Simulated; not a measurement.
Isolated molecules relaxed with PBE0-D4/def2-TZVP; ΔE leaves out vibrations. CCSD(T)/CBS adds triple-zeta CCSD(T) − MP2 to the extrapolated MP2 energy (def2 sets, frozen cores). DFT in def2-TZVPP. B3LYP here is the variant with VWN-RPA as its local correlation; programs differ in this. For Ti outer-core shells are correlated without core-valence functions, which leaves a few kJ/mol of doubt a bond. Scalar relativity is left out up to krypton. One conformer a species, not always the lowest.

Reaction (substitution at a C–B bond): `CBCBO` + `[OH][Ti]([SH])([Cl])[Cl]` → `C[O][Ti]([SH])([Cl])[Cl]` + `BCBO`

`CBCBO`:

Z-matrix (Å, degrees):
```
C
B 1 1.559
H 1 1.095 2 112.2
H 1 1.092 2 115.4 3 -126.3
H 1 1.100 2 107.0 3 114.3
C 2 1.555 1 123.6 3 135.8
H 2 1.203 1 118.2 3 -43.6
B 6 1.573 2 107.9 1 -107.6
H 6 1.098 2 108.4 1 139.7
H 6 1.095 2 113.2 1 16.8
O 8 1.355 6 123.0 2 107.7
H 8 1.198 6 121.6 2 -71.1
H 11 0.962 8 113.3 6 0.9
```

`[OH][Ti]([SH])([Cl])[Cl]`:

Z-matrix (Å, degrees):
```
Ti
S 1 2.268
Cl 1 2.192 2 109.9
O 1 1.744 2 104.3 3 120.4
Cl 1 2.188 2 109.5 3 -120.1
H 2 1.349 1 90.9 3 58.6
H 4 0.958 1 149.2 2 117.1
```

`C[O][Ti]([SH])([Cl])[Cl]`:

```xyz
10

C    -1.341   -1.320    0.686
O    -0.427   -0.389    0.191
Ti    0.534    0.811   -0.584
S     2.487    0.759    0.577
Cl    0.878    0.303   -2.694
Cl   -0.403    2.793   -0.429
H    -1.583   -2.047   -0.093
H    -0.901   -1.837    1.541
H    -2.252   -0.806    1.003
H     3.008    1.733   -0.197
```

`BCBO`:

Z-matrix (Å, degrees):
```
C
B 1 1.579
B 1 1.544 2 107.4
H 1 1.099 2 103.3 3 -114.9
H 1 1.093 2 111.8 3 126.0
O 2 1.352 1 122.9 3 -108.9
H 2 1.197 1 121.4 3 70.7
H 3 1.198 1 121.2 2 105.8
H 3 1.197 1 120.3 2 -71.4
H 6 0.962 2 113.6 1 0.1
```

(1) Is it downhill or uphill in electronic energy at CCSD(T)/CBS, and by how much? (Estimate.)

(2) What do these levels give: PBE-D4, r2SCAN-D4, B3LYP-D4, ωB97M-V, r2SCAN, PBE0, B3LYP, HF/def2-TZVPP, MP2/def2-TZVPP, CCSD/def2-TZVPP, MP2/def2-QZVPP, MP2/CBS(def2)? (Best estimate.)

Largest T1 diagnostic among the species: 0.026, so the coupled-cluster value is less sure than usual.

## Answers

(1) The program gave: Uphill: ΔE = +81.2 kJ/mol.

(2) The calculation gave: PBE-D4 82.8, r2SCAN-D4 84.9, B3LYP-D4 76.4, ωB97M-V 85.9, r2SCAN 85.1, PBE0 84.6, B3LYP 76.3, HF/def2-TZVPP 69.3, MP2/def2-TZVPP 78.5, CCSD/def2-TZVPP 78.6, MP2/def2-QZVPP 81.1, MP2/CBS(def2) 82.9 kJ/mol.

In def2-TZVPP, CCSD(T) changes the Hartree–Fock value by +7.5 kJ/mol (the triples alone add −1.8 kJ/mol) and MP2 changes it by +9.2 kJ/mol.

Wall times of runs on species here (7 to 13 atoms): PBE-D4/def2-TZVPP single point (4 runs), 2.2 to 3.6 s each on 2 to 4 threads, plus one NVIDIA H100 GPU for one of the runs; B3LYP-D4/def2-TZVPP single point (4 runs), 3.8 to 7.5 s each on 2 to 4 threads, plus one NVIDIA H100 GPU for one of the runs; MP2/def2-QZVPP single point (4 runs), 8.5 to 26 s each on 2 to 4 threads, plus one NVIDIA H100 GPU for one of the runs; CCSD(T)/def2-TZVPP single point (4 runs), 17 s to 4.1 min each on 2 to 4 threads, plus one NVIDIA H100 GPU for one of the runs. They ran on various AMD EPYC and Arm Neoverse processors. The hosts and some GPUs were shared, so the times are rough. The program was a development build.
